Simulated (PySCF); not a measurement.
## Substituent chemical shifts

Parent skeleton `[CH3:1][SiH:2]1[CH:3]=[CH:4][O:5][CH2:6]1`; one hydrogen on atom 6 is replaced by X. Hydrogens on one atom are averaged.

Level of theory: coordinates at the GFN2-xTB level, GIAO PBE0/pcSseg-1 shieldings, in PySCF 2.14 (one averaged value for each set of equivalent atoms, non-relativistic, gas phase, one computed conformer).

Scale: 13C (σref 186.93), 29Si (σref 349.16), 1H (σref 31.72) against TMS; H2O for 17O (σref 336.08) (reference shieldings calculated alike).

Known members:
| X | C1 | Si2 | C3 | C4 | O5 | C6 | H(C1) | H(Si2) | H(C3) |
| --- | --- | --- | --- | --- | --- | --- | --- | --- | --- |
| C(S)CH3 | -0.4 | 14.7 | 95.0 | 171.4 | 183.7 | 96.3 | 0.52 | 4.83 | 4.81 |
| CHF2 | -1.4 | -13.5 | 94.9 | 171.1 | 160.3 | 76.8 | 0.37 | 5.33 | 4.82 |
| SOCH3 | -1.4 | -19.1 | 99.3 | 169.3 | 169.2 | 99.2 | 0.39 | 5.76 | 5.11 |

Four more derivatives gave (δ, ppm):
```tsv
compound	C1	Si2	C3	C4	O5	C6	H(C1)	H(Si2)	H(C3)
1	-1.7	-3.2	91.9	171.1	186.1	70.5	0.27	4.82	4.66
2	-1.8	1.0	93.5	171.4	177.6	78.8	0.34	4.88	4.75
3	-1.3	-3.7	94.6	170.0	173.8	75.7	0.38	5.10	4.79
4	-5.0	-9.3	94.5	170.4	159.0	69.6	0.44	5.20	4.87
```

Their substituents are CH2Cl, CH2F, CH3, vinyl. Which is which?

Answers

1: X = CH3 (C[C@@H]1OC=C[Si@H]1C); 2: X = vinyl (C=C[C@@H]1OC=C[Si@H]1C); 3: X = CH2Cl (C[Si@@H]1C=CO[C@H]1CCl); 4: X = CH2F (C[Si@@H]1C=CO[C@@H]1CF).

Experimental scales use liquid or dissolved standards, which lie at an offset from isolated H2O (liquid H2O: subtract about 36 ppm).

Run times: 7 timed runs behind this (PBE0/pcSseg-1 NMR shielding; inputs of 17 to 19 atoms) took 31 s to 3 min of wall time each (median 89 s), on one thread of AMD EPYC or Arm Neoverse V2. The hosts were shared with other jobs.
